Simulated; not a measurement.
One change: `N[SiH2][GeH2][SH]` becomes `C[SiH2][GeH2][SH]`.

PBE0-D4/def2-TZVP geometries, multiplicity 1. Each molecule was computed in one conformer, which needn't be the lowest.

Scalar relativity is left out up to krypton.

| property | `N[SiH2][GeH2][SH]` |
| --- | --- |
| HOMO–LUMO gap (PBE/def2-TZVPP) / eV | 4.36 |
| HOMO energy (B3LYP/def2-TZVPP) / eV | -6.67 |
| LUMO energy (PBE0/def2-TZVPP) / eV | -0.56 |
| HOMO energy (PBE/def2-TZVPP) / eV | -5.72 |
| LUMO energy (ωB97M-V/def2-TZVPP) / eV | 1.12 |
| size of the dipole moment (PBE/def2-TZVPP) / D | 2.87 |

(1) Give the same properties after the change, and the shifts. (Estimate.)

Results:

(1) The calculation gave: 
| property | `C[SiH2][GeH2][SH]` | shift |
| --- | --- | --- |
| HOMO–LUMO gap (PBE/def2-TZVPP) / eV | 4.73 | 0.37 |
| HOMO energy (B3LYP/def2-TZVPP) / eV | -6.78 | -0.11 |
| LUMO energy (PBE0/def2-TZVPP) / eV | -0.28 | 0.28 |
| HOMO energy (PBE/def2-TZVPP) / eV | -5.85 | -0.13 |
| LUMO energy (ωB97M-V/def2-TZVPP) / eV | 1.48 | 0.36 |
| size of the dipole moment (PBE/def2-TZVPP) / D | 1.58 | -1.29 |

With PBE0 the HOMO falls by 0.12 eV and the LUMO rises by 0.28 eV, so the gap widens by about 0.40 eV. PBE moves the HOMO by -0.13 eV and ωB97M-V by -0.12 eV. Dipoles are sizes alone; their direction can turn.

B3LYP here is the variant with VWN-RPA as its local correlation; programs differ in this.

Positive LUMOs are unbound, so they and the gaps depend on the basis.

Wall-clock times of runs on species here (11 to 12 atoms): PBE0-D4/def2-TZVPP single point (2 runs), 2.1 to 5.5 s each; B97M-V/def2-TZVPP single point, 4.4 s; wB97M-V/def2-TZVPP single point (2 runs), 6.5 to 18 s each; PBE0-D4/def2-TZVP relaxation (2 runs), 21 to 46 s each; PBE0-D4/def2-TZVP vibrational analysis, 90 s. They ran on 4 threads of Arm Neoverse V1 or Intel Xeon 6975P-C. The hosts were shared, and the program was a development build.
